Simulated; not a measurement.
Values are calculated unless marked as measured or tabulated.
Isoelectronic series with 11 electrons, all held in the configuration [Ne] 3s1, which need not be the ground one along the series. Code: a radial shooting solver on a logarithmic mesh with Libxc functionals. Model: Dirac Kohn-Sham, LDA (Slater exchange, Perdew-Wang correlation), spin-unpolarised, spherical densities, finite nucleus; Fermi nuclear charge, rms radius of each element as measured or else 0.836 A^(1/3) + 0.57 fm. Total energies (hartree) and mean radii <r> (bohr) (* marks an orbital that is empty in some or all of the ions):

| ion | E (hartree) | 3p1/2* | 3s1/2 | 2p3/2 | 2p1/2 | 2s1/2 |
|---|---|---|---|---|---|---|
| K8+ | -578.56861 | 1.075 | 1.057 | 0.3462 | 0.3438 | 0.3845 |
| Co16+ | -1264.87796 | 0.6249 | 0.6388 | 0.2218 | 0.2189 | 0.2519 |
| Br24+ | -2227.13701 | 0.4403 | 0.4576 | 0.1632 | 0.1595 | 0.1862 |
| Tc32+ | -3475.18189 | 0.3385 | 0.3550 | 0.1289 | 0.1245 | 0.1466 |
| Sb40+ | -5022.52715 | 0.2733 | 0.2885 | 0.1064 | 0.1012 | 0.1201 |
| Pr48+ | -6887.2377 | 0.2278 | 0.2415 | 0.09038 | 0.08439 | 0.1008 |
| Ho56+ | -9093.1885 | 0.1939 | 0.2064 | 0.07844 | 0.07161 | 0.08616 |
| Re64+ | -11672.2009 | 0.1674 | 0.1789 | 0.06916 | 0.06143 | 0.07449 |
| Bi72+ | -14666.9576 | 0.1461 | 0.1566 | 0.06173 | 0.05305 | 0.06489 |
| Pa80+ | -18135.8595 | 0.1282 | 0.1380 | 0.05563 | 0.04592 | 0.05677 |

Time and hardware: 10 timed runs behind this took 0.05 to 0.07 s of wall time each (median 0.06 s), on one thread of Intel Xeon Platinum 8488C. The hosts were shared, so the times are rough.
